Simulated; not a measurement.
Input (SVWN5/def2-TZVP) for InF held in its triplet state, an excited state (the ground state is a closed-shell singlet):

Input:
```yaml
crystal:
  periodic: [false, false, false]
  atoms:
    - {symbol: In, position_ang: [-0.00000000, -0.00000000, -0.30797384]}
    - {symbol: F, position_ang: [0.00000000, 0.00000000, 1.67674645]}
basis:
  gaussian:
    orbitals: def2-TZVP
hamiltonian:
  xc: {name: SVWN5}
magnetization: {spin_polarized: true, initial_magnetization: 2}
relax: {f_tol: 0.003, max_steps: 100}
```

End of the output:

```
relax step   4: F+E_penalty+E_count = -7863.98449423 eV  Δ(F+E_penalty+E_count) = -1.570e-6 eV  max|allowed force component| = 3.189e-4 eV/Å  Δτ_max = 0.0002 Å  (22 SCF iters, accepted)
integrals: 0.02 GiB planned
544 factors; their error is unknown
mean field: 0.18 GiB planned
mean field evaluation 128: about -7863.9686 eV, gradient 1.8e0 eV
mean field evaluation 160: about -7856.8615 eV, gradient 2.8e1 eV
mean field evaluation 192: about -7860.2146 eV, gradient 9.2e-2 eV
mean field evaluation 224: about -7863.9845 eV, gradient 1.2e-4 eV
mean field -7863.98449423 eV, -288.9960997627 hartree, gradient 2.5e-5 eV, S^2 2.001431; 10 other end points of the search recorded, 0 dependent functions left out
the calculation of the forces begins
reference -7863.98453088 eV, -288.9961011098 hartree; 16, 14 occupied and 65, 67 virtual orbitals, 544 factors
Total energy: -7863.98453088 eV, -288.9961011098 hartree
Atom 0 at    -0.000000     0.000000    -0.291816 Å, force     0.000000     0.000000     0.000319 eV/Å
Atom 1 at     0.000000    -0.000000     1.660589 Å, force    -0.000000    -0.000000    -0.000319 eV/Å
Dipole moment:     0.000000     0.000000    -0.496960 e Å
```
